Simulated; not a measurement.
Reactions of `C[SiH2][NH][AlH2]`.

Program: an electronic-structure code. Geometries: PBE0-D4/def2-TZVP. ΔE: electronic, gas phase. CBS: MP2 limit from def2 TZ/QZ plus the TZ coupled-cluster correction, frozen cores. This one scheme is used for every species. Functionals use def2-TZVPP. For Br outer-core shells are correlated without core-valence functions, which leaves a few kJ/mol of doubt a bond. Scalar relativity is left out up to krypton. Each species was taken in one conformer, which may not be the lowest.

```csv
reaction,CCSD(T)/CBS(def2) (eV)
`C[SiH2][NH][AlH2]` → `C[SiH](N)[AlH2]`,?
`C[SiH2][NH][AlH2]` + `O[SiH3]` → `[AlH2][NH][SiH2]O[SiH3]` + CH₄,-1.35
`C[SiH2][NH][AlH2]` + `CCCN` → `CCCNC` + `[AlH2][NH][SiH3]`,0.78
`C[SiH2][NH][AlH2]` + HBr → `[AlH2][NH][SiH2]Br` + CH₄,?
`C[SiH2][NH][AlH2]` + `[OH][AlH][AlH2]` → `C[SiH2][AlH][OH]` + `[AlH2][NH][AlH2]`,-0.42
`C[SiH2][NH][AlH2]` → `[NH2][AlH2]` + `C[SiH]`,3.03
`C[SiH2][NH][AlH2]` → `NC[SiH2][AlH2]`,?
`C[SiH2][NH][AlH2]` + `FBF` → `F[B](F)[AlH2]` + `C[SiH2]N`,1.51
`C[SiH2][NH][AlH2]` + `BC` → `BC[SiH2][NH][AlH2]` + CH₄,-0.23
`C[SiH2][NH][AlH2]` + `CC(O)O` → `C[SiH2]C(O)O` + `C[NH][AlH2]`,1.56
```

Fill in the missing values. (Best estimate.)

The program gave: `C[SiH2][NH][AlH2]` → `C[SiH](N)[AlH2]`: +1.29 eV; `C[SiH2][NH][AlH2]` + HBr → `[AlH2][NH][SiH2]Br` + CH₄: -1.17 eV; `C[SiH2][NH][AlH2]` → `NC[SiH2][AlH2]`: +2.67 eV.

Largest T1 diagnostic: 0.014, for `F[B](F)[AlH2]`.

Wall-clock times of runs on species here (2 to 16 atoms): PBE0-D4/def2-TZVPP single point (24 runs), 0.25 to 5.5 s each; PBE0-D4/def2-TZVP vibrational analysis (18 runs), 1.7 s to 2.6 min each. They ran on 2 to 4 threads of various AMD EPYC, Arm Neoverse and Intel Xeon processors (where recorded). Some hosts were shared, and the program was a development build.
